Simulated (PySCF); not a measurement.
# One molecule, a ladder of functionals, a line

Molecule: `C[SiH2]SC`, C2H8SSi.

Geometry (Å), atoms numbered from 1 in this order:
```xyz
12

C    -2.2081    0.2815   -0.0742
Si   -0.4704   -0.4048   -0.1833
S     0.8364    0.9650    0.8243
C     2.4245    0.1091    0.5720
H    -2.9180   -0.3971   -0.5719
H    -2.2699    1.2657   -0.5622
H    -2.5170    0.3952    0.9758
H    -0.0393   -0.5635   -1.6095
H    -0.3810   -1.7574    0.4551
H     2.4266   -0.8819    1.0481
H     3.1990    0.7279    1.0445
H     2.6599    0.0071   -0.4972
```

GIAO shieldings (ppm, equivalent atoms averaged) in PySCF 2.14.0 with density-fitted response routines on the PBE0-D3(BJ)/def2-SVP geometry, basis pcSseg-2, gas phase, non-relativistic:

```tsv
functional	exact exchange (%)	σ(C4)	σ(Si2)
BLYP	0	158.5	327.9
BP86	0	163.3	340.2
PBE	0	163.6	341.4
B3LYP	20	163.8	342.5
PBE0	25	169.4	359.1
mPW1PW91	25	168.6	357.6
HF	100	179.0	401.7
```

Question: Fit each shielding as a line in the percentage of exact exchange.

Answer: σ(C4) = 162.4 + 0.17 x (rms 2.2 ppm); σ(Si2) = 337.0 + 0.66 x (rms 5.6 ppm). The functionals also differ in their semilocal parts, which the line can't hold; Hartree–Fock has no correlation at all.

Question: What does the line predict for BHandHLYP (50 %), and what does the run give?

Answer: σ(C4): 170.9 predicted, 170.2 computed; σ(Si2): 370.0 predicted, 363.6 computed ppm.

Timing: 8 timed runs behind this (inputs of 12 atoms) needed 16 to 55 s of wall time each (median 42 s), on one thread of Arm Neoverse N1 or Arm Neoverse V2 (where recorded). Among them: HF/pcSseg-2 NMR shielding, 16 s; BLYP/pcSseg-2 NMR shielding, 33 s; BHandHLYP/pcSseg-2 NMR shielding, 52 s; mPW1PW91/pcSseg-2 NMR shielding, 55 s. This isn't a like-for-like benchmark. Some hosts were shared with other jobs.
